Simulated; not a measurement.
Reactions of `[SiH3][AlH][SnH3]`.

Program: an electronic-structure code. Geometries: PBE0-D4/def2-TZVP. ΔE: electronic, gas phase. CCSD(T)/CBS is the MP2 limit (def2-TZVPP, def2-QZVPP) plus CCSD(T) − MP2 in def2-TZVPP, frozen cores. This one scheme is used for every species. Functionals use def2-TZVPP. B3LYP here is the variant with VWN-RPA as its local correlation; programs differ in this. def2 core potentials past Kr. For Sn outer-core shells are correlated without core-valence functions, which leaves a few kJ/mol of doubt a bond. Each species was taken in one conformer, which may not be the lowest.

```json
{"reaction": "`[SiH3][AlH][SnH3]` + `Cc1ccccc1` → `[SnH3][c]1ccccc1` + `[CH3][AlH][SiH3]`", "ωB97X-V (kcal/mol)": "8.9", "B3LYP-D4 (kcal/mol)": "9.1", "PBE-D4 (kcal/mol)": "10.7", "CCSD(T)/CBS(def2) (kcal/mol)": "8.2"}
{"reaction": "`[SiH3][AlH][SnH3]` + H–F → `[F][SnH3]` + `[AlH2][SiH3]`", "ωB97X-V (kcal/mol)": "-3.7", "B3LYP-D4 (kcal/mol)": "-2.4", "PBE-D4 (kcal/mol)": "1.1", "CCSD(T)/CBS(def2) (kcal/mol)": "0.3"}
{"reaction": "`[SiH3][AlH][SnH3]` + `[CH3][AlH][O]C[SiH3]` → `[SiH3]C[O][AlH][SiH3]` + `[CH3][AlH][SnH3]`", "ωB97X-V (kcal/mol)": "0.8", "B3LYP-D4 (kcal/mol)": "0.8", "PBE-D4 (kcal/mol)": "0.7", "CCSD(T)/CBS(def2) (kcal/mol)": "1.0"}
{"reaction": "`[SiH3][AlH][SnH3]` + `CCCF` → `FCC[SiH3]` + `[CH3][AlH][SnH3]`", "ωB97X-V (kcal/mol)": "-5.4", "B3LYP-D4 (kcal/mol)": "-5.8", "PBE-D4 (kcal/mol)": "-3.4", "CCSD(T)/CBS(def2) (kcal/mol)": "-5.8"}
{"reaction": "`[SiH3][AlH][SnH3]` + H₂S → `[SH][SnH3]` + `[AlH2][SiH3]`", "ωB97X-V (kcal/mol)": "-2.9", "B3LYP-D4 (kcal/mol)": "-2.3", "PBE-D4 (kcal/mol)": "-0.4", "CCSD(T)/CBS(def2) (kcal/mol)": "-1.9"}
{"reaction": "`[SiH3][AlH][SnH3]` + `C=N` → `C=[N][AlH][SiH3]` + `[SnH4]`", "ωB97X-V (kcal/mol)": "-9.9", "B3LYP-D4 (kcal/mol)": "-10.9", "PBE-D4 (kcal/mol)": "-8.2", "CCSD(T)/CBS(def2) (kcal/mol)": "-7.6"}
{"reaction": "`[SiH3][AlH][SnH3]` + `BB([SiH3])S` → `B[B]([SiH3])[SnH3]` + `[SiH3][AlH][SH]`", "ωB97X-V (kcal/mol)": "-1.0", "B3LYP-D4 (kcal/mol)": "-0.9", "PBE-D4 (kcal/mol)": "-1.4", "CCSD(T)/CBS(def2) (kcal/mol)": "-2.7"}
{"reaction": "`[SiH3][AlH][SnH3]` + `[CH3][AlH][CH3]` → `[CH3][AlH][SiH3]` + `[CH3][AlH][SnH3]`", "ωB97X-V (kcal/mol)": "0.4", "B3LYP-D4 (kcal/mol)": "0.5", "PBE-D4 (kcal/mol)": "0.4", "CCSD(T)/CBS(def2) (kcal/mol)": "0.5"}
{"reaction": "`[SiH3][AlH][SnH3]` + `CB(C)C` → `CB(C)[SiH3]` + `[CH3][AlH][SnH3]`", "ωB97X-V (kcal/mol)": "7.8", "B3LYP-D4 (kcal/mol)": "7.6", "PBE-D4 (kcal/mol)": "8.4", "CCSD(T)/CBS(def2) (kcal/mol)": "7.9"}
{"reaction": "`[SiH3][AlH][SnH3]` + `[SiH3]S` → `[SiH3][S][SnH3]` + `[AlH2][SiH3]`", "ωB97X-V (kcal/mol)": "-4.7", "B3LYP-D4 (kcal/mol)": "-4.3", "PBE-D4 (kcal/mol)": "-2.3", "CCSD(T)/CBS(def2) (kcal/mol)": "-4.6"}
```

Largest T1 diagnostic: 0.016, for `B[B]([SiH3])[SnH3]`.

Wall times of runs on species here (2 to 15 atoms): PBE-D4/def2-TZVPP single point (25 runs), 0.2 to 17 s each on 2 to 4 threads, plus one NVIDIA H100 GPU for 2 of the runs; B3LYP-D4/def2-TZVPP single point (25 runs), 0.25 to 19 s each on 2 to 4 threads, plus one NVIDIA H100 GPU for 2 of the runs; PBE0-D4/def2-TZVP relaxation (25 runs), 0.6 s to 3.9 min each on 2 to 4 threads, plus one NVIDIA H100 GPU for 2 of the runs; PBE0-D4/def2-TZVP vibrational analysis (23 runs), 1.2 s to 4 min each on 2 to 4 threads, plus one NVIDIA H100 GPU for 2 of the runs. They ran on various AMD EPYC, Arm Neoverse and Intel Xeon processors (where recorded). Some hosts and some GPUs were shared with other jobs. The program was a development build.
